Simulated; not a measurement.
Mulliken charges of CH₄ClNSeSi (`[SiH3]NC(Cl)=[Se]`) from ωB97M-V/def2-TZVPP (PBE0-D4/def2-TZVP geometry).

| atom | x (Å) | y (Å) | z (Å) | charge (e) |
| --- | --- | --- | --- | --- |
| Si1 | 0.112 | -1.235 | 0.471 | 0.195 |
| N2 | 0.412 | 0.476 | 0.146 | -0.183 |
| C3 | -0.283 | 1.306 | -0.644 | 0.031 |
| Cl4 | -1.627 | 0.487 | -1.391 | -0.017 |
| Se5 | 0.063 | 3.022 | -0.937 | -0.174 |
| H6 | -1.206 | -1.425 | 1.116 | 0.006 |
| H7 | 1.207 | -1.583 | 1.407 | -0.009 |
| H8 | 0.213 | -2.032 | -0.771 | 0.006 |
| H9 | 1.197 | 0.938 | 0.587 | 0.144 |

**Question.** By hand: the dipole of these point charges (1 e Å = 4.8032 D).

**Answer.** Σ q r = (0.110, -0.693, 0.306) e Å, of length 0.765 e Å = 3.67 D.

**Question.** How does the dipole of the full density compare? (Estimate.)

**Answer.** The calculation gave: (0.176, -0.647, 0.341) e Å, 3.61 D; the point charges give 1.02 times that, at 7° from its direction.

Point charges leave out the atoms' own dipoles, such as those of lone pairs, and Mulliken's split depends on the basis, so the close match here is no proof of good charges.

Wall times of runs on this molecule (9 atoms): PBE0-D4/def2-TZVPP single point, 5.5 s; B97M-V/def2-TZVPP single point, 9.5 s; wB97M-V/def2-TZVPP single point, 19 s; PBE0-D4/def2-TZVP relaxation, 51 s; PBE0-D4/def2-TZVP vibrational analysis, 2.8 min. They ran on 4 threads of Arm Neoverse V1 (where recorded). Some hosts were shared, and the program was a development build.
